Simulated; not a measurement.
Computed with an electronic-structure code on PBE0-D4/def2-TZVP structures; ΔE is electronic, products minus reactants. CCSD(T)/CBS adds triple-zeta CCSD(T) − MP2 to the extrapolated MP2 energy (def2 sets, frozen cores). Functionals use def2-TZVPP. HSE06 is defined as in plane-wave codes. def2 core potentials past Kr. For Hf outer-core shells are correlated without core-valence functions, which leaves a few kJ/mol of doubt a bond. One conformer a species, not always the lowest.

Reaction (redistribution): `[CH3][Hf]([OH])([OH])[OH]` + `CNBS` → `[OH][Hf]([OH])([OH])[SH]` + `CBNC`

`[CH3][Hf]([OH])([OH])[OH]`:

```xyz
11

C     0.341   -0.591   -1.561
Hf   -0.106    0.183    0.484
O    -0.782    1.969    0.220
O     1.574    0.140    1.428
O    -1.418   -1.025    1.214
H     1.086    0.031   -2.071
H     0.735   -1.613   -1.526
H    -0.557   -0.607   -2.189
H    -0.876    2.913    0.293
H     2.224   -0.055    2.095
H    -2.222   -1.344    1.611
```

`CNBS`:

Cartesian coordinates in Å:
```
C 0.067 -0.926 1.257
N 0.398 0.161 0.366
B -0.217 0.431 -0.850
S 0.331 1.849 -1.849
H 0.919 -1.597 1.408
H -0.256 -0.559 2.236
H -0.749 -1.505 0.825
H 1.148 0.750 0.694
H -1.105 -0.269 -1.236
H -0.537 1.664 -2.852
```

`[OH][Hf]([OH])([OH])[SH]`:

```xyz
9

O     0.962    1.523   -0.505
Hf   -0.089   -0.034   -0.104
O    -1.047    0.276    1.533
O    -1.275   -0.524   -1.527
S     1.413   -1.986    0.160
H     1.312    2.405   -0.446
H    -1.719    0.171    2.198
H    -1.752   -0.496   -2.350
H     2.196   -1.336    1.041
```

`CBNC`:

Z-matrix (Å, degrees):
```
C
B 1 1.569
H 1 1.094 2 114.2
H 1 1.095 2 110.5 3 -121.8
H 1 1.095 2 110.5 3 121.8
N 2 1.389 1 121.9 3 0.2
H 2 1.204 1 121.2 3 -179.8
C 6 1.443 2 127.1 1 180.0
H 6 1.009 2 119.0 1 0.0
H 8 1.090 6 109.0 2 0.0
H 8 1.095 6 111.7 2 -119.4
H 8 1.095 6 111.7 2 119.5
```

Task: Is it downhill or uphill in electronic energy at CCSD(T)/CBS, and by how much? (Best estimate.)

Result: the program gave: Downhill: ΔE = -17.1 kcal/mol.

Task: What do these levels give: r2SCANh-D4, BHLYP-D4, CAM-B3LYP-D4, ωB97X-V, ωB97M-V, PBE-QIDH, BLYP, PBE0, r2SCAN0, HSE06, MP2/def2-TZVPP, HF/CBS(def2)? (Estimate.)

Result: the program gave: r2SCANh-D4 -17.6, BHLYP-D4 -18.5, CAM-B3LYP-D4 -17.7, ωB97X-V -17.5, ωB97M-V -17.4, PBE-QIDH -18.0, BLYP -16.8, PBE0 -17.4, r2SCAN0 -17.9, HSE06 -17.4, MP2/def2-TZVPP -17.5, HF/CBS(def2) -19.8 kcal/mol.

Largest T1 diagnostic among the species: 0.015.

From PBE to PBE0 (25 % exact exchange), in def2-TZVPP and without D4, ΔE moves by −0.8 kcal/mol. In def2-TZVPP, CCSD(T) changes the Hartree–Fock value by +2.3 kcal/mol (the triples alone add +0.1 kcal/mol) and MP2 changes it by +2.2 kcal/mol. Leaving LDA and LC-ωPBE aside and taking each functional with its dispersion term where it has one, the values, not all of them listed here, spread over 2.2 kcal/mol, from BHLYP-D4 to revPBE-D4.

Wall times of runs on species here (9 to 12 atoms): revPBE-D4/def2-TZVPP single point (4 runs), 1.8 to 2.9 s each; PBE0-D4/def2-TZVPP single point (4 runs), 2.3 to 3.6 s each; CAM-B3LYP-D4/def2-TZVPP single point (4 runs), 2.8 to 4 s each; wB97X-V/def2-TZVPP single point (4 runs), 6 to 11 s each; wB97M-V/def2-TZVPP single point (4 runs), 8 to 15 s each; CCSD(T)/def2-TZVPP single point (4 runs), 1.7 to 3.4 min each. They ran on 2 to 4 threads of various Arm Neoverse and Intel Xeon processors (where recorded). Some hosts were shared, and the program was a development build.
